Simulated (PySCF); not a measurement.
Atoms are numbered as in `[CH2:1]=[CH:2][C:3](=[CH2:4])/[CH:5]=[CH:6]/[S:7][CH3:8]`; H(Xn) means a hydrogen on atom n. Ha(C4) is cis to C2; Ha(C1) is cis to C3; Hb(C4) is trans to C2; Hb(C1) is trans to C3.

Geometry: GFN2-xTB; GIAO shifts from PySCF, gas phase, non-relativistic, averaged over equivalent atoms.

At LDA/pcSseg-0 (96 basis functions, 19 s wall time on 1 thread of an Arm Neoverse N1, shared host):
```tsv
atoms	δ (ppm)
C3	154.9
C2	151.3
C6	146.8
C1	133.6
C5	130.5
C4	125.8
C8	18.0
H(C2)	6.79
H(C6)	6.60
Ha(C1)	5.96
Hb(C1)	5.88
H(C5)	5.54
Hb(C4)	5.23
Ha(C4)	5.10
H(C8)	2.10
```

Referencing at the same level of theory: ¹³C (σref 192.64) and ¹H (σref 32.71) vs TMS.

**Question.** Estimate the result of repeating the calculation with BHandHLYP/pcSseg-1.

**Answer.** 
| atoms | δ at BHandHLYP/pcSseg-1 | change |
| --- | --- | --- |
| C3 | 153.2 | -1.7 |
| C2 | 145.4 | -5.9 |
| C6 | 143.9 | -2.9 |
| C1 | 127.9 | -5.7 |
| C5 | 128.5 | -2.0 |
| C4 | 119.3 | -6.5 |
| C8 | 17.7 | -0.3 |
| H(C2) | 6.65 | -0.14 |
| H(C6) | 6.90 | +0.30 |
| Ha(C1) | 5.69 | -0.27 |
| Hb(C1) | 5.60 | -0.28 |
| H(C5) | 5.75 | +0.21 |
| Hb(C4) | 5.13 | -0.10 |
| Ha(C4) | 4.98 | -0.12 |
| H(C8) | 2.24 | +0.14 |

Referencing at the same level of theory: ¹³C (σ = 186.58 ppm), ¹H (σ = 31.90 ppm) vs TMS.

The largest change is at C4 (terminal =CH2 carbon). Cost: 193 basis functions, 66 s wall time on 1 thread of an Arm Neoverse N1, shared host. The order of the carbon signals changes between the two levels.
